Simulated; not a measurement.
Input (PBE0/def2-TZVP):

Input:
```yaml
crystal:
  periodic: [false, false, false]
  atoms:
    - {symbol: C, position_ang: [-1.65624099, 0.25635094, 0.23829498]}
    - {symbol: C, position_ang: [-1.20877389, -1.16841081, -0.19828363]}
    - {symbol: C, position_ang: [0.29731063, -1.05636277, -0.49575805]}
    - {symbol: C, position_ang: [0.76405910, 0.13537182, 0.34133307]}
    - {symbol: C, position_ang: [-0.38829277, 1.12663905, 0.17316214]}
    - {symbol: N, position_ang: [2.03897338, 0.67755058, -0.12134043]}
    - {symbol: H, position_ang: [-2.05448280, 0.23281522, 1.25398859]}
    - {symbol: H, position_ang: [-2.44727127, 0.65223509, -0.39866142]}
    - {symbol: H, position_ang: [-1.38960236, -1.88420346, 0.60528710]}
    - {symbol: H, position_ang: [-1.76323291, -1.52578354, -1.06605464]}
    - {symbol: H, position_ang: [0.47139800, -0.81412684, -1.54746048]}
    - {symbol: H, position_ang: [0.84420066, -1.97485368, -0.27328702]}
    - {symbol: H, position_ang: [0.79618967, -0.17835412, 1.39810062]}
    - {symbol: H, position_ang: [-0.37975170, 1.92228310, 0.92088214]}
    - {symbol: H, position_ang: [-0.28515642, 1.59478723, -0.80931578]}
    - {symbol: H, position_ang: [2.30913092, 1.48089444, 0.43513974]}
    - {symbol: H, position_ang: [2.77739211, -0.01007691, -0.02172696]}
basis:
  gaussian:
    orbitals: def2-TZVP
hamiltonian:
  xc: {name: PBE0}
relax: {f_tol: 0.003, max_steps: 100}
```

End of the output:

```
0.37 GiB of the device are held for the grids
1.51 GiB of device memory are held for the factors and their scratch space
mean field: 1.55 GiB planned
mean field -6848.89186487 eV, -251.6921336883 hartree, gradient 1.5e-5 eV, S^2 0.000000; 0 other end points of the search recorded, 0 dependent functions left out
the calculation of the forces begins
reference -6848.89189903 eV, -251.6921349436 hartree; 24, 24 occupied and 228, 228 virtual orbitals, 1539 factors
relax step   5: F+E_penalty+E_count = -6848.89186487 eV  Δ(F+E_penalty+E_count) = -1.963e-5 eV  max|allowed force component| = 1.997e-2 eV/Å  Δτ_max = 0.0038 Å  (31 SCF iters, accepted)
these checks for a lower state are left out or cut short: starts, cluster_reference, orbital_swaps, neighbouring_geometries, increment
integrals: 0.20 GiB planned
1539 factors; their error is unknown
0.37 GiB of the device are held for the grids
1.51 GiB of device memory are held for the factors and their scratch space
mean field: 1.55 GiB planned
mean field -6848.89187134 eV, -251.6921339259 hartree, gradient 1.5e-5 eV, S^2 0.000000; 0 other end points of the search recorded, 0 dependent functions left out
the calculation of the forces begins
reference -6848.89190549 eV, -251.6921351812 hartree; 24, 24 occupied and 228, 228 virtual orbitals, 1539 factors
relax step   6: F+E_penalty+E_count = -6848.89187134 eV  Δ(F+E_penalty+E_count) = -6.466e-6 eV  max|allowed force component| = 1.111e-3 eV/Å  Δτ_max = 0.0005 Å  (31 SCF iters, accepted)
integrals: 0.20 GiB planned
1539 factors; their error is unknown
0.37 GiB of the device are held for the grids
1.51 GiB of device memory are held for the factors and their scratch space
mean field: 1.55 GiB planned
mean field evaluation 64: about -6848.8919 eV, gradient 1.1e-2 eV
mean field -6848.89187134 eV, -251.6921339259 hartree, gradient 1.5e-5 eV, S^2 0.000000; 1 other end points of the search recorded, 0 dependent functions left out
the calculation of the forces begins
reference -6848.89190549 eV, -251.6921351812 hartree; 24, 24 occupied and 228, 228 virtual orbitals, 1539 factors
Total energy: -6848.89190549 eV, -251.6921351812 hartree
Atom 0 at    -1.647454     0.254517     0.239669 Å, force     0.000261    -0.000073    -0.000016 eV/Å
Atom 1 at    -1.202185    -1.163247    -0.194766 Å, force     0.000177     0.000195     0.000066 eV/Å
Atom 2 at     0.294845    -1.048255    -0.498959 Å, force    -0.000123     0.000193    -0.000034 eV/Å
Atom 3 at     0.761056     0.135088     0.339182 Å, force    -0.000472    -0.000434     0.000934 eV/Å
Atom 4 at    -0.386596     1.121496     0.165901 Å, force    -0.000006    -0.000178    -0.000148 eV/Å
Atom 5 at     2.031385     0.673104    -0.114605 Å, force     0.000222    -0.000030     0.000324 eV/Å
Atom 6 at    -2.040779     0.233063     1.258980 Å, force    -0.000125    -0.000054    -0.000141 eV/Å
Atom 7 at    -2.445211     0.649517    -0.392015 Å, force    -0.000514    -0.000205    -0.000196 eV/Å
Atom 8 at    -1.377229    -1.879718     0.611577 Å, force    -0.000156     0.000043    -0.000111 eV/Å
Atom 9 at    -1.761872    -1.526273    -1.058725 Å, force    -0.000569    -0.000031    -0.000143 eV/Å
Atom 10 at     0.464160    -0.796358    -1.551019 Å, force    -0.000215     0.000511     0.000069 eV/Å
Atom 11 at     0.845806    -1.968842    -0.288070 Å, force     0.000142     0.000180     0.000415 eV/Å
Atom 12 at     0.783531    -0.182128     1.397440 Å, force     0.000160     0.000248    -0.000647 eV/Å
Atom 13 at    -0.377632     1.926655     0.905597 Å, force     0.000280    -0.000261     0.000280 eV/Å
Atom 14 at    -0.282412     1.580772    -0.822614 Å, force     0.000101    -0.000495    -0.000239 eV/Å
Atom 15 at     2.299470     1.472949     0.446424 Å, force     0.000707    -0.000721    -0.000488 eV/Å
Atom 16 at     2.766966    -0.015584    -0.009696 Å, force     0.000131     0.001111     0.000074 eV/Å
Dipole moment:     0.054959    -0.057816     0.245011 e Å
```
